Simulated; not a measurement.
All-electron atom: Nb in [Kr] 4d3 5s1 6s1 (not the ground configuration). All-electron calculation, scalar-relativistic Kohn-Sham, BLYP, spin-polarised, spherical densities, point nucleus; open shells are filled with parallel spins first (spin-orbit coupling, left out, can overturn this in heavy ions). Program: a radial shooting solver on a logarithmic mesh with Libxc functionals.

X-ray form factor f0, the Fourier transform of the density (f0(0) = 41):

| sin(theta)/lambda (1/angstrom) | f0 (electrons) |
|---|---|
| 0.05 | 39.335 |
| 0.1 | 37.215 |
| 0.15 | 34.781 |
| 0.2 | 32.239 |
| 0.25 | 29.877 |
| 0.3 | 27.738 |
| 0.4 | 24.147 |
| 0.5 | 21.364 |
| 0.6 | 19.142 |
| 0.8 | 15.503 |
| 1 | 12.421 |
| 1.25 | 9.450 |
| 1.5 | 7.531 |
| 2 | 5.677 |

Run time: the calculation behind this took 0.38 s of wall time on one thread of Arm Neoverse N1. The host was shared with other jobs.
